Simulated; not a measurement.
Geometry (Å), basis def2-TZVP:
```xyz
3

Se     0.11640     0.15589     1.08730
Cl     1.02924     1.22369    -0.46097
Cl    -1.12756    -1.33532    -0.64137
```

Output of a run of the program:

```
WARN dft: RAYON_NUM_THREADS=1 ignored (pool sized by the plan → 1); use --threads N
Functional definition: B3LYP
integrals: 0.07 GiB planned
825 factors; integrals over basis functions are off by at most 3.2e-4 eV
mean field: 0.86 GiB planned
mean field evaluation 1: about -90393.9359 eV, gradient 1.9e1 eV
mean field evaluation 2: about -90348.9408 eV, gradient 7.9e1 eV
mean field evaluation 4: about -90395.8082 eV, gradient 6.6e0 eV
mean field evaluation 8: about -90396.1093 eV, gradient 3.1e-1 eV
mean field evaluation 16: about -90396.1102 eV, gradient 1.3e-3 eV
mean field -90396.11022823 eV, -3321.9957782033 hartree, gradient 2.7e-5 eV, S^2 2.006004; 1 other end points of the search recorded, 0 dependent functions left out
the calculation of the forces begins
reference -90396.11045266 eV, -3321.9957864509 hartree; 35, 33 occupied and 87, 89 virtual orbitals, 825 factors
relax step   1: F+E_penalty+E_count = -90396.28468404 eV  Δ(F+E_penalty+E_count) = +0.000e0 eV  max|allowed force component| = 4.758e-1 eV/Å  Δτ_max = 0.0000 Å  (43 SCF iters, accepted)
these checks for a lower state are left out or cut short: starts, cluster_reference, orbital_swaps, neighbouring_geometries, increment
integrals: 0.07 GiB planned
825 factors; integrals over basis functions are off by at most 3.5e-4 eV
mean field: 0.85 GiB planned
mean field evaluation 32: about -90396.1635 eV, gradient 2.5e-5 eV
mean field -90396.16352380 eV, -3321.9977367793 hartree, gradient 3.4e-5 eV, S^2 2.005560; 0 other end points of the search recorded, 0 dependent functions left out
the calculation of the forces begins
reference -90396.16375120 eV, -3321.9977451361 hartree; 35, 33 occupied and 87, 89 virtual orbitals, 825 factors
relax step   2: F+E_penalty+E_count = -90396.33203536 eV  Δ(F+E_penalty+E_count) = -4.735e-2 eV  max|allowed force component| = 2.120e-1 eV/Å  Δτ_max = 0.1185 Å  (40 SCF iters, accepted)
these checks for a lower state are left out or cut short: starts, cluster_reference, orbital_swaps, neighbouring_geometries, increment
integrals: 0.07 GiB planned
825 factors; integrals over basis functions are off by at most 3.8e-4 eV
mean field: 0.85 GiB planned
mean field -90396.24167121 eV, -3322.0006086436 hartree, gradient 2.3e-5 eV, S^2 2.005854; 0 other end points of the search recorded, 0 dependent functions left out
the calculation of the forces begins
reference -90396.24190048 eV, -3322.0006170692 hartree; 35, 33 occupied and 87, 89 virtual orbitals, 825 factors
relax step   3: F+E_penalty+E_count = -90396.40098094 eV  Δ(F+E_penalty+E_count) = -6.895e-2 eV  max|allowed force component| = 5.144e-1 eV/Å  Δτ_max = 0.1927 Å  (44 SCF iters, accepted)
these checks for a lower state are left out or cut short: starts, cluster_reference, orbital_swaps, neighbouring_geometries, increment
integrals: 0.07 GiB planned
825 factors; integrals over basis functions are off by at most 3.6e-4 eV
mean field: 0.85 GiB planned
mean field -90396.40886155 eV, -3322.0067527754 hartree, gradient 1.8e-5 eV, S^2 2.006751; 0 other end points of the search recorded, 0 dependent functions left out
the calculation of the forces begins
reference -90396.40909552 eV, -3322.0067613736 hartree; 35, 33 occupied and 87, 89 virtual orbitals, 825 factors
relax step   4: F+E_penalty+E_count = -90396.56129331 eV  Δ(F+E_penalty+E_count) = -1.603e-1 eV  max|allowed force component| = 7.272e-1 eV/Å  Δτ_max = 0.1951 Å  (44 SCF iters, accepted)
these checks for a lower state are left out or cut short: starts, cluster_reference, orbital_swaps, neighbouring_geometries, increment
integrals: 0.07 GiB planned
825 factors; integrals over basis functions are off by at most 4.1e-4 eV
mean field: 0.85 GiB planned
mean field -90396.62073981 eV, -3322.0145391579 hartree, gradient 2.4e-5 eV, S^2 2.005973; 0 other end points of the search recorded, 0 dependent functions left out
the calculation of the forces begins
reference -90396.62097600 eV, -3322.0145478374 hartree; 35, 33 occupied and 87, 89 virtual orbitals, 825 factors
relax step   5: F+E_penalty+E_count = -90396.77052120 eV  Δ(F+E_penalty+E_count) = -2.092e-1 eV  max|allowed force component| = 7.482e-1 eV/Å  Δτ_max = 0.1997 Å  (41 SCF iters, accepted)
these checks for a lower state are left out or cut short: starts, cluster_reference, orbital_swaps, neighbouring_geometries, increment
integrals: 0.07 GiB planned
825 factors; integrals over basis functions are off by at most 7.1e-4 eV
mean field: 0.85 GiB planned
mean field evaluation 64: about -90396.3191 eV, gradient 6.8e0 eV
mean field -90396.75166410 eV, -3322.0193505367 hartree, gradient 1.7e-5 eV, S^2 2.005248; 0 other end points of the search recorded, 0 dependent functions left out
the calculation of the forces begins
reference -90396.75189759 eV, -3322.0193591172 hartree; 35, 33 occupied and 87, 89 virtual orbitals, 825 factors
relax step   6: F+E_penalty+E_count = -90396.90157967 eV  Δ(F+E_penalty+E_count) = -1.311e-1 eV  max|allowed force component| = 1.107e-1 eV/Å  Δτ_max = 0.1948 Å  (41 SCF iters, accepted)
these checks for a lower state are left out or cut short: starts, cluster_reference, orbital_swaps, neighbouring_geometries, increment
integrals: 0.07 GiB planned
825 factors; integrals over basis functions are off by at most 7.0e-4 eV
mean field: 0.85 GiB planned
mean field -90396.75292846 eV, -3322.0193970011 hartree, gradient 2.5e-5 eV, S^2 2.005282; 0 other end points of the search recorded, 0 dependent functions left out
the calculation of the forces begins
reference -90396.75316278 eV, -3322.0194056123 hartree; 35, 33 occupied and 87, 89 virtual orbitals, 825 factors
relax step   7: F+E_penalty+E_count = -90396.90296809 eV  Δ(F+E_penalty+E_count) = -1.388e-3 eV  max|allowed force component| = 2.134e-2 eV/Å  Δτ_max = 0.0286 Å  (39 SCF iters, accepted)
these checks for a lower state are left out or cut short: starts, cluster_reference, orbital_swaps, neighbouring_geometries, increment
integrals: 0.07 GiB planned
825 factors; integrals over basis functions are off by at most 6.9e-4 eV
mean field: 0.85 GiB planned
mean field -90396.75343330 eV, -3322.0194155537 hartree, gradient 1.3e-5 eV, S^2 2.005284; 0 other end points of the search recorded, 0 dependent functions left out
the calculation of the forces begins
reference -90396.75366732 eV, -3322.0194241537 hartree; 35, 33 occupied and 87, 89 virtual orbitals, 825 factors
relax step   8: F+E_penalty+E_count = -90396.90323230 eV  Δ(F+E_penalty+E_count) = -2.642e-4 eV  max|allowed force component| = 5.766e-3 eV/Å  Δτ_max = 0.0122 Å  (33 SCF iters, accepted)
these checks for a lower state are left out or cut short: starts, cluster_reference, orbital_swaps, neighbouring_geometries, increment
integrals: 0.07 GiB planned
825 factors; integrals over basis functions are off by at most 6.9e-4 eV
mean field: 0.85 GiB planned
mean field -90396.75340738 eV, -3322.0194146011 hartree, gradient 6.3e-5 eV, S^2 2.005282; 0 other end points of the search recorded, 0 dependent functions left out
the calculation of the forces begins
reference -90396.75364142 eV, -3322.0194232018 hartree; 35, 33 occupied and 87, 89 virtual orbitals, 825 factors
relax step   9: F+E_penalty+E_count = -90396.90323744 eV  Δ(F+E_penalty+E_count) = -5.143e-6 eV  max|allowed force component| = 5.477e-4 eV/Å  Δτ_max = 0.0010 Å  (27 SCF iters, accepted)
integrals: 0.07 GiB planned
825 factors; integrals over basis functions are off by at most 6.9e-4 eV
mean field: 0.85 GiB planned
mean field evaluation 96: about -90395.6197 eV, gradient 1.6e1 eV
mean field -90396.75340738 eV, -3322.0194146012 hartree, gradient 6.3e-5 eV, S^2 2.005282; 1 other end points of the search recorded, 0 dependent functions left out
the calculation of the forces begins
reference -90396.75364142 eV, -3322.0194232018 hartree; 35, 33 occupied and 87, 89 virtual orbitals, 825 factors
Total energy: -90396.90347147 eV, -3322.0249293548 hartree
Atom 0 at    -0.005521     0.004560     0.367080 Å, force     0.000462     0.000548    -0.000049 eV/Å
Atom 1 at     1.437131     1.710721    -0.100726 Å, force    -0.000339    -0.000401     0.000108 eV/Å
Atom 2 at    -1.413527    -1.671014    -0.281387 Å, force    -0.000123    -0.000147    -0.000059 eV/Å
Dipole moment:    -0.004736    -0.004210     0.149545 e Å
```

Write an input that produces this run.

One answer among several that fit: 
Input:
```yaml
crystal:
  periodic: [false, false, false]
  atoms:
    - {symbol: Se, position_ang: [0.11640219, 0.15589402, 1.08730295]}
    - {symbol: Cl, position_ang: [1.02923740, 1.22369353, -0.46097035]}
    - {symbol: Cl, position_ang: [-1.12755617, -1.33532094, -0.64136529]}
basis:
  gaussian:
    orbitals: def2-TZVP
hamiltonian:
  xc: b3lyp
  dispersion: d3bj
magnetization: {spin_polarized: true, initial_magnetization: 2}
relax: {f_tol: 0.002, max_steps: 150}
```
